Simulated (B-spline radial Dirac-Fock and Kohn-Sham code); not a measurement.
Elastic scattering of 23.1 keV positrons by the Ds atom

The computed values come from a radial atomic solver: relativistic (Dirac) partial waves in the static field of the Dirac-Fock atom, without polarisation or absorption potentials.

Input of the calculation (task.json; shells as n, l, electrons):

```json
{"items": [{
  "Z": 110,
  "q": 0,
  "cfg": [[1, 0, 2], [2, 0, 2], [2, 1, 6], [3, 0, 2], [3, 1, 6], [3, 2, 10], [4, 0, 2], [4, 1, 6], [4, 2, 10], [4, 3, 14], [5, 0, 2], [5, 1, 6], [5, 2, 10], [5, 3, 14], [6, 0, 2], [6, 1, 6], [6, 2, 9], [7, 0, 1]],
  "A": 282,
  "rrms": 6.0522,
  "do": "elastic",
  "energies": [[23100.0, 1]],
  "theta": [5, 10, 15, 20, 25, 30, 35, 40, 45, 50, 55, 60, 65, 70, 75, 80, 85, 90, 95, 100, 105, 110, 115, 120, 125, 130, 135, 140, 145, 150, 155, 160, 165, 170, 175]
}]}
```

Launch: `python xray2_run.py task.json out`

```csv
θ (°),dσ/dΩ (Å²/sr)
5,4.21
10,0.524
15,0.155
20,0.0623
25,0.0302
30,0.0168
35,0.0103
40,0.00670
45,0.00460
50,0.00328
55,0.00242
60,0.00183
65,0.00142
70,0.00112
75,0.000904
80,0.000742
85,0.000619
90,0.000523
95,0.000449
100,0.000390
105,0.000343
110,0.000304
115,0.000273
120,0.000248
125,0.000227
130,0.000209
135,0.000195
140,0.000183
145,0.000173
150,0.000165
155,0.000159
160,0.000154
165,0.000150
170,0.000147
175,0.000145
```

The total elastic cross section is 0.683 Å², the first transport cross section 0.0117 Å² and the second, weighted with (3/2) sin²θ, 0.0259 Å². The mean deflection is ⟨1 − cos θ⟩ = 0.0172, and 0.25 % of the collisions scatter beyond 90°.
